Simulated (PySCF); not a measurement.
Choosing a molecule for a target property.

All species are isolated and taken at one optimised geometry, non-relativistic unless stated. Electronic properties by PySCF.

The conformers computed, where there is a choice (atom-mapped SMILES and torsion angles):
- `[CH3:1][SiH2:2][CH:3]=[O:4]`: C1–Si2–C3–O4 -1°
- `[CH3:1][c:2]1[cH:3][cH:4][c:5]([NH:6][SiH3:7])[cH:8][cH:9]1`: C4–C5–N6–Si7 0°
- `[CH3:1][C:2]1([C:3]([F:4])([F:5])[F:6])[CH2:7][GeH2:8][CH2:9]1`: C1–C2–C3–F4 -60°
- `[CH3:1][O:2][Si@@H:3]1[CH2:4][CH2:5][C@H:6]1[F:7]`: C1–O2–Si3–C4 -106°

The conformers of `FC(F)(F)[C@@H]1C[CH2][GeH2][CH2]1` aren't listed.

Question: Wanted: lowest triplet excitation (Tamm–Dancoff) between 5 eV and 6.25 eV (TDA B3LYP/def2-SVPD) and electronic spatial extent ⟨r²⟩ about the centre of nuclear charge above 800 bohr² (B3LYP/def2-SVPD), at PBE0-D3(BJ)/def2-SVP geometries. Which candidate meets both?
A. `CO[Si@@H]1CC[C@H]1F`
B. `CC1(C(F)(F)F)[CH2][GeH2][CH2]1`
C. `c1c(C)ccc(c1)N[SiH3]`
D. `C[SiH2]C=O`

Answer: B. Computed values:
| species | lowest triplet excitation (Tamm–Dancoff) | electronic spatial extent ⟨r²⟩ about the centre of nuclear charge |
| --- | --- | --- |
| C[SiH2]C=O | 2.57 eV | 438 bohr² |
| c1c(C)ccc(c1)N[SiH3] | 3.74 eV | 1905 bohr² |
| CC1(C(F)(F)F)[CH2][GeH2][CH2]1 | 6.20 eV | 1579 bohr² |
| CO[Si@@H]1CC[C@H]1F | 6.31 eV | 1105 bohr² |

Question: Wanted: smallest rotational constant between 1 GHz and 2 GHz (PBE0-D3(BJ)/def2-SVP) and HOMO–LUMO gap above 6 eV (B3LYP/def2-SVPD), at PBE0-D3(BJ)/def2-SVP geometries. Which candidate meets both?
A. `CC1(C(F)(F)F)[CH2][GeH2][CH2]1`
B. `C[SiH2]C=O`
C. `c1c(C)ccc(c1)N[SiH3]`
D. `CO[Si@@H]1CC[C@H]1F`

Answer: D. Computed values:
```csv
species,smallest rotational constant,HOMO–LUMO gap
c1c(C)ccc(c1)N[SiH3],0.595 GHz,5.26 eV
CC1(C(F)(F)F)[CH2][GeH2][CH2]1,0.729 GHz,7.84 eV
CO[Si@@H]1CC[C@H]1F,1.077 GHz,7.60 eV
C[SiH2]C=O,3.029 GHz,5.01 eV
```

Question: Wanted: lowest singlet excitation between 6 eV and 6.8 eV (TDDFT B3LYP/def2-SVPD) and vertical ionisation energy below 10.2 eV (ΔSCF B3LYP/def2-SVPD), at PBE0-D3(BJ)/def2-SVP geometries. Which candidate meets both?
A. `FC(F)(F)[C@@H]1C[CH2][GeH2][CH2]1`
B. `CO[Si@@H]1CC[C@H]1F`
C. `C[SiH2]C=O`
D. `CC1(C(F)(F)F)[CH2][GeH2][CH2]1`
E. `Cc1ccc(N[SiH3])cc1`

Answer: B. Computed values:
```
                          species  lowest singlet excitation  vertical ionisation energy
                       C[SiH2]C=O                    3.25 eV                     9.40 eV
               Cc1ccc(N[SiH3])cc1                    4.57 eV                     7.47 eV
              CO[Si@@H]1CC[C@H]1F                    6.66 eV                     9.56 eV
   CC1(C(F)(F)F)[CH2][GeH2][CH2]1                    6.96 eV                    10.09 eV
FC(F)(F)[C@@H]1C[CH2][GeH2][CH2]1                    7.22 eV                    10.23 eV
```

Question: Wanted: dipole moment between 1.4 D and 2.4 D (B3LYP/def2-SVPD) and HOMO energy above -7.7 eV (B3LYP/def2-SVPD), at PBE0-D3(BJ)/def2-SVP geometries. Which candidate meets both?
A. `CC1(C(F)(F)F)[CH2][GeH2][CH2]1`
B. `CO[Si@@H]1CC[C@H]1F`
C. `C[SiH2]C=O`
D. `c1c(C)ccc(c1)N[SiH3]`

Answer: C. Computed values:
```
                       species  dipole moment  HOMO energy
          c1c(C)ccc(c1)N[SiH3]         0.78 D     -5.66 eV
                    C[SiH2]C=O         1.99 D     -6.84 eV
CC1(C(F)(F)F)[CH2][GeH2][CH2]1         2.24 D     -7.94 eV
           CO[Si@@H]1CC[C@H]1F         2.46 D     -7.50 eV
```

Wall time of the runs with 10 to 20 atoms in the input: PBE0-D3(BJ)/def2-SVP geometry optimisation (4 runs), 14 s to 3.4 min each; TDDFT B3LYP/def2-SVPD (5 runs), 26 s to 11 min each. They ran on one thread of Arm Neoverse V1 or Arm Neoverse V2 (where recorded). The times give a sense of scale, and aren't a controlled comparison. Some hosts were shared with other jobs, which can slow a run.
